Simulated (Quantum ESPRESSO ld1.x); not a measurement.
The numbers below are computed, except where a source is named.
These are the eigenvalues of the occupied orbitals of an atom or ion with whole-number occupations (Ry). Code: ld1.x of Quantum ESPRESSO 7.5. Model: scalar-relativistic Kohn-Sham, LDA (Slater exchange, VWN5 correlation), spin-polarised, spherical densities, point nucleus.

orbital  eigenvalue
1s up      -9293.54
1s down    -9293.46
2s up      -1810.88
2s down    -1810.82
2p up      -1497.38
2p down    -1497.31
3s up      -507.930
3s down    -507.874
3p up      -421.586
3p down    -421.526
3d up      -350.901
3d down    -350.844
4s up      -175.963
4s down    -175.872
4p up      -147.539
4p down    -147.436
4d up      -120.490
4d down    -120.374
4f up      -92.4603
4f down    -92.3412
5s up      -81.7220
5s down    -81.2292
5p up      -71.4480

Which element is it, and in what charge state? The configuration may be excited. Open shells, if any, are filled with parallel spins first.

Answer. Z = 95, americium, charge +30: Am30+ in [Kr] 4d10 4f14 5s2 5p3. The list shows which subshells hold electrons but not how many an open one holds; the 1s level, -4646.8 hartree, gives Z - s = 96.4 by -(Z - s)^2/2, which with screening and relativity narrows Z to a few neighbours, and the depths of the outer levels then fix element, charge and occupations together.

Cost: the calculation behind this took 0.99 s of wall time on one thread (processor not recorded).
